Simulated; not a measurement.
Rg, configuration [Hg] 5f14 6p4 6d10 7s1 7d2 (a chosen configuration; the ground configuration is not known). Calculated with a radial shooting solver on a logarithmic mesh with Libxc functionals: non-relativistic Kohn-Sham, revPBE, spin-polarised, spherical densities, point nucleus; open shells are filled with parallel spins first (spin-orbit coupling, left out, can overturn this in heavy ions); relativity is left out, which matters for an element this heavy.

Unscreened Slater integrals over Kohn-Sham orbitals (hartree). They are taken over the spin-up orbitals.

integral       value
F0(7d,7d)    0.13825
F2(7d,7d)   0.074497
F4(7d,7d)   0.049391
F0(7d,7s)    0.17150
G2(7d,7s)   0.029320
F0(7d,6d)    0.17770
F2(7d,6d)   0.025439
F4(7d,6d)  0.0089059
G0(7d,6d)  0.0039487
G2(7d,6d)  0.0050824
G4(7d,6d)  0.0042006
F0(7d,6p)    0.17922
F2(7d,6p)   0.019013
G1(7d,6p)  0.0069579
G3(7d,6p)  0.0049908
F0(7s,7s)    0.30596
F0(7s,6d)    0.36663
G2(7s,6d)   0.059950
F0(7s,6p)    0.37835
G1(7s,6p)   0.024037
F0(6d,6d)    0.56056
F2(6d,6d)    0.30151
F4(6d,6d)    0.20367
F0(6d,6p)    0.61897
F2(6d,6p)    0.32318
G1(6d,6p)    0.39294
G3(6d,6p)    0.24784
F0(6p,6p)    0.70551
F2(6p,6p)    0.38888

Derived for the open shells (J is the average intra-shell exchange parameter used in DFT+U). 6p: J = F2/5 = 0.07778 hartree. 7d: Racah B = F2/49 - 5 F4/441 = 0.0009604 hartree, C = 35 F4/441 = 0.003920 hartree, C/B = 4.08, F4/F2 = 0.663, J = (F2 + F4)/14 = 0.008849 hartree.

Run time: the run behind this needed 0.44 s on one thread of Arm Neoverse N1. The host was shared, so the time is rough.
